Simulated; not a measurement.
One change: `[CH3][Sn]([CH3])([CH3])[Cl]` becomes `C=C[Se][Sn]([CH3])([CH3])[CH3]`.

PBE0-D4/def2-TZVP geometries, multiplicity 1. Each molecule was computed in one conformer, which needn't be the lowest.

Elements past krypton have def2 core potentials. Scalar relativity is left out up to krypton.

```json
{"property": "HOMO energy (PBE/def2-TZVPP) / eV", "`[CH3][Sn]([CH3])([CH3])[Cl]`": "-6.62"}
{"property": "HOMO–LUMO gap (B3LYP/def2-TZVPP) / eV", "`[CH3][Sn]([CH3])([CH3])[Cl]`": "7.51"}
{"property": "HOMO–LUMO gap (PBE/def2-TZVPP) / eV", "`[CH3][Sn]([CH3])([CH3])[Cl]`": "5.89"}
{"property": "LUMO energy (ωB97M-V/def2-TZVPP) / eV", "`[CH3][Sn]([CH3])([CH3])[Cl]`": "1.75"}
{"property": "size of the dipole moment (ωB97M-V/def2-TZVPP) / D", "`[CH3][Sn]([CH3])([CH3])[Cl]`": "3.31"}
{"property": "LUMO energy (B3LYP/def2-TZVPP) / eV", "`[CH3][Sn]([CH3])([CH3])[Cl]`": "-0.14"}
```

What does the change do to each property? (An estimate is asked.)

Computed: 
| property | `C=C[Se][Sn]([CH3])([CH3])[CH3]` | shift |
| --- | --- | --- |
| HOMO energy (PBE/def2-TZVPP) / eV | -5.09 | 1.53 |
| HOMO–LUMO gap (B3LYP/def2-TZVPP) / eV | 5.53 | -1.98 |
| HOMO–LUMO gap (PBE/def2-TZVPP) / eV | 3.96 | -1.93 |
| LUMO energy (ωB97M-V/def2-TZVPP) / eV | 1.75 | 0.00 |
| size of the dipole moment (ωB97M-V/def2-TZVPP) / D | 2.24 | -1.07 |
| LUMO energy (B3LYP/def2-TZVPP) / eV | -0.40 | -0.26 |

With PBE0 the HOMO rises by 1.74 eV and the LUMO falls by 0.37 eV, so the gap narrows by about 2.11 eV. PBE moves the HOMO by 1.53 eV and ωB97M-V by 1.82 eV. Dipoles are sizes alone; their direction can turn.

B3LYP here is the variant with VWN-RPA as its local correlation; programs differ in this.

Spin–orbit coupling is left out; it splits and shifts lone-pair levels of the heavy atoms by tenths of an eV.

Positive LUMOs are unbound, so they and the gaps depend on the basis.

Wall times of runs on species here (14 to 19 atoms): PBE0-D4/def2-TZVPP single point (2 runs), 14 to 16 s each on one NVIDIA H100 GPU, with 2 to 4 threads; B97M-V/def2-TZVPP single point (2 runs), 16 s each on one NVIDIA H100 GPU, with 2 to 4 threads; PBE0-D4/def2-TZVP relaxation (2 runs), 26 s to 4.2 min each on one NVIDIA H100 GPU, with 2 to 4 threads; PBE0-D4/def2-TZVP vibrational analysis, 2.7 min on one NVIDIA H100 GPU, with 2 threads. The processor was AMD EPYC 7R13 (where recorded). Some hosts and some GPUs were shared with other jobs. The program was a development build.
